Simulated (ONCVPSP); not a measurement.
## Plane-wave convergence, ONCV potential for S (Z = 16)

| Item | Value |
| --- | --- |
| Element | S |
| Generator | ONCVPSP 4.0.1 |
| Type | optimised norm-conserving Vanderbilt (ONCV) |
| Functional | LDA (Perdew-Zunger) |
| Relativity | non-relativistic |
| Frozen core | [Ne] |
| Valence charge | 6 |
| Reference configuration | 3s1.5 3p4.5 |
| Partial waves | 3s: rc 1.30 bohr, ncon 4, nbas 7, qcut 6.5 1/bohr, 3 projectors, debl 0.8 Ha; 3p: rc 1.40 bohr, ncon 4, nbas 7, qcut 5.3 1/bohr, 2 projectors, debl 3.3 Ha; d scattering state at 0.2 Ha: rc 1.45 bohr, ncon 3, nbas 6, qcut 7.6 1/bohr, 1 projector |
| Local potential | polynomial inside 0.80 bohr (lpopt 5, dvloc0 0 Ha) |
| Core correction | Teter function fitted to the true core (icmod 2), fcfact 0.5 |

Task: For each optimised wave give the share of its norm inside rc, the residual kinetic energy above qcut (Ha) and the cutoffs (Ha) for errors of 10, 1, 0.1 and 0.01 mHa per electron.

Result:

```tsv
wave	norm inside rc	residual KE	10 mHa	1 mHa	0.1 mHa	0.01 mHa
3s	0.289	6.9e-05	9.5	13.3	17.3	70.2
s projector 2	0.058	7.3e-05	8.7	14.4	20.3	84.3
s projector 3	0.062	3.5e-04	11.4	18.2	25.7	123.1
3p	0.241	1.4e-04	4.2	6.4	15.0	35.3
p projector 2	0.104	2.8e-03	7.4	55.7	100.3	118.9
d projector 1	0.098	2.2e-05	12.5	19.7	25.4	40.4
```

The occupied waves need 13 Ha and 17 Ha for 1 and 0.1 mHa. The cutoffs count occupied waves only; projector 2 of the p channel, the hardest unoccupied one, needs 56 Ha at the loose tolerance. Note: ghosts flagged at negative energy: s at -229.0 eV; GHOST(+) flagged for s at 88.3 eV. A true bound ghost makes a file unfit for plane-wave use.

Run time: the ONCVPSP run behind this took 3.6 s on one thread (processor not recorded).
